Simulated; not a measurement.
Polarisabilities and homonuclear dispersion coefficients (atomic units). Method: non-relativistic Kohn-Sham, PBE, spin-polarised, spherical densities, point nucleus; open shells are filled with parallel spins first; computed with a radial shooting solver on a logarithmic mesh with Libxc functionals. Response by self-consistent Sternheimer equations with the Hartree and adiabatic LDA kernel. For heavy and open-shell atoms this level of theory can miss by tens of per cent. "Uncoupled" leaves out the induced potential. Quadrupole and octupole values are given only where no p, d or f shell is open. The Sternheimer factor gamma scales a distant field gradient at the nucleus by 1 - gamma.

species,configuration,alpha1 (bohr^3),"alpha1, uncoupled",alpha2 (bohr^5),alpha3 (bohr^7),C6,C8,Sternheimer gamma,recommended alpha1
Zn,[Ar] 3d10 4s2,40.44,71.19,357.9,5856,297.2,14680,-9.72,38.67 +/- 0.3
Zn+,[Ar] 3d10 4s1,17.66,24.80,76.90,732.0,74.41,1938,-9.83,-
Zn2+,[Ar] 3d10,2.949,3.730,9.929,37.54,7.891,97.40,-9.86,-
Zn3+,[Ar] 3d9,1.558,1.906,-,-,3.541,-,-,-
Zn4+,[Ar] 3d8,0.9603,1.163,-,-,1.896,-,-,-
Zn5+,[Ar] 3d7,0.6595,0.8042,-,-,1.142,-,-,-
Zn6+,[Ar] 3d6,0.4921,0.6114,-,-,0.7482,-,-,-

Recommended values: Schwerdtfeger and Nagle, table of static dipole polarisabilities (2023 update), measured or computed.

Cost: 7 timed runs behind this took 1.2 to 1.5 s of wall time each (median 1.3 s), on one thread (processor not recorded).
